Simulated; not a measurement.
Isomers of C2H5AlO, relaxed with PBE0-D4/def2-TZVP; electronic energies, one conformer each and not always the lowest. Functionals use def2-TZVPP; CBS adds triple-zeta CCSD(T) − MP2 to the MP2 limit of def2-TZVPP and def2-QZVPP.

(1) Order them by energy at frozen-core CCSD(T)/CBS, lowest first. (Best estimate.)
A. `[CH2]1O[CH2][AlH]1`
B. `[CH3][AlH][CH]=O`
C. `[OH][Al]1[CH2][CH2]1`
D. `[CH3][Al]1[CH2][O]1`
E. `C=C[O][AlH2]`
F. `C[CH]1[O][AlH]1`
G. `C=[C](O)[AlH2]`

(2) How do B3LYP, r2SCAN-D4, B3LYP-D4, B2PLYP place them (kcal/mol, against `C=C[O][AlH2]`)? (Estimate.)

Answers

(1) E (0.0 kcal/mol), C (5.1 kcal/mol), D (14.5 kcal/mol), F (23.7 kcal/mol), B (26.0 kcal/mol), G (32.5 kcal/mol), A (48.4 kcal/mol).

(2) The calculation gave: 
| isomer | B3LYP | r2SCAN-D4 | B3LYP-D4 | B2PLYP |
| --- | --- | --- | --- | --- |
| `C=[C](O)[AlH2]` | 33.6 | 32.4 | 33.2 | 33.9 |
| `[CH2]1O[CH2][AlH]1` | 50.0 | 47.0 | 49.7 | 50.0 |
| `[CH3][AlH][CH]=O` | 26.2 | 26.3 | 26.5 | 26.3 |
| `[OH][Al]1[CH2][CH2]1` | 9.7 | 4.8 | 9.9 | 7.6 |
| `[CH3][Al]1[CH2][O]1` | 16.7 | 12.4 | 17.2 | 15.6 |
| `C[CH]1[O][AlH]1` | 26.7 | 22.2 | 26.5 | 25.3 |

B3LYP here is the variant with VWN-RPA as its local correlation; programs differ in this.

Wall times of runs on species here (9 atoms): PBE0-D4/def2-TZVPP single point (7 runs), 1.3 to 3.2 s each; PBE0-D4/def2-TZVP vibrational analysis (7 runs), 52 s to 2.2 min each. They ran on 2 threads of various AMD EPYC and Arm Neoverse processors. The hosts were shared with other jobs. The program was a development build.
